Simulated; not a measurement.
All-electron atom: Ho in [Xe] 4f11 6s2.

All-electron calculation, Dirac Kohn-Sham, PBEsol, spin-unpolarised, spherical densities, point nucleus; open shells fill j = l - 1/2 first. Program: a radial shooting solver on a logarithmic mesh with Libxc functionals.

Energy parts (eV):
total: -343527.29
kinetic: 378027.25
electron-nucleus: -848720.24
Hartree: 134448.95
exchange-correlation: -7283.25

Orbitals (lengths in bohr, moments of r in powers of bohr):
orbital  occ.  eigenvalue (eV)       <r^4>      <r^2>
1s1/2       2        -55414.50   9.261e-07  0.0005884
2s1/2       2        -9263.855   0.0001442   0.009113
2p1/2       2        -8817.370  0.00008848   0.006584
2p3/2       4        -7960.909   0.0001196   0.007806
3s1/2       2        -2068.563    0.005504    0.06033
3p1/2       2        -1873.265    0.004955    0.05591
3p3/2       4        -1694.407    0.006202    0.06282
3d3/2       4        -1359.524    0.004390    0.04963
3d5/2       6        -1320.434    0.004704    0.05154
4s1/2       2        -408.2245      0.1349     0.3042
4p1/2       2        -330.7257      0.1520     0.3184
4p3/2       4        -290.5456      0.1910     0.3568
4d3/2       4        -162.9867      0.2685     0.4050
4d5/2       6        -155.6985      0.2894     0.4202
4f5/2       6          -3.6447       4.061     0.9998
4f7/2       5          -2.6699       5.218      1.077
5s1/2       2         -50.3001       5.094      1.841
5p1/2       2         -29.4507       9.050      2.384
5p3/2       4         -24.4274       12.37      2.772
5d3/2       0          -1.1786       591.9      15.25
5d5/2       0          -0.9887       763.0      17.24
6s1/2       2          -3.8071       561.4      18.69
6p1/2       0          -1.2942        2226      35.81
6p3/2       0          -1.0629        3007      41.54

The highest occupied level is 4f7/2 at -2.670 eV. Summed over all electrons, <r^2> = 76.17 bohr^2, which gives a Langevin (diamagnetic) susceptibility term of -60.3 x 10^-6 cm^3/mol. The density falls to 0.001 e/bohr^3 at r = 5.13 bohr.

The calculation behind this needed 0.31 s on one thread of Intel Xeon Platinum 8259CL. The host was shared with other jobs, which can slow a run.
